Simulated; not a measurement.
The numbers below are computed, except where a source is named.
Th2+, 88 electrons, occupied as [Rn] 5f1 6d1. Level of theory: Dirac Kohn-Sham, SOGGA, spin-unpolarised, spherical densities, finite nucleus; open shells fill j = l - 1/2 first; Fermi nuclear charge, rms radius 5.7848 fm (a radial shooting solver on a logarithmic mesh with Libxc functionals).

Normalised radial functions P(r) = r R(r) (large component), r in bohr:

r,5d3/2,6d3/2
0.0007603,0.0000,0.0000
0.001047,0.0001,0.0000
0.00143,0.0001,0.0000
0.00197,0.0003,0.0001
0.002691,0.0005,0.0002
0.003706,0.0011,0.0003
0.005063,0.0024,0.0007
0.006917,0.0049,0.0015
0.009526,0.0105,0.0032
0.01301,0.0219,0.0066
0.01792,0.0453,0.0136
0.02448,0.0885,0.0266
0.03372,0.1650,0.0495
0.04606,0.2756,0.0826
0.06293,0.4008,0.1200
0.08666,0.4668,0.1392
0.1184,0.3443,0.1013
0.163,-0.0486,-0.0177
0.2227,-0.5194,-0.1572
0.3067,-0.6370,-0.1830
0.419,-0.1062,-0.0093
0.5725,0.7386,0.2379
0.7884,1.2094,0.2960
1.077,0.9949,0.0400
1.483,0.4855,-0.3691
2.026,0.1446,-0.6384
2.791,0.0223,-0.6343
3.812,0.0016,-0.4258
5.208,0.0000,-0.1914
7.172,0.0000,-0.0479
9.798,0.0000,-0.0059

5d3/2: eigenvalue -102.75 eV, 2 radial nodes at r = 0.158, 0.436 bohr, <r> = 0.917 bohr, 90 % of the charge inside 1.34 bohr. 6d3/2: eigenvalue -13.868 eV, 3 radial nodes at r = 0.157, 0.424, 1.11 bohr, <r> = 2.81 bohr, 90 % of the charge inside 4.19 bohr.

The calculation behind this needed 0.29 s (wall time) on one thread of Arm Neoverse N1. The host was shared, so the time is rough.
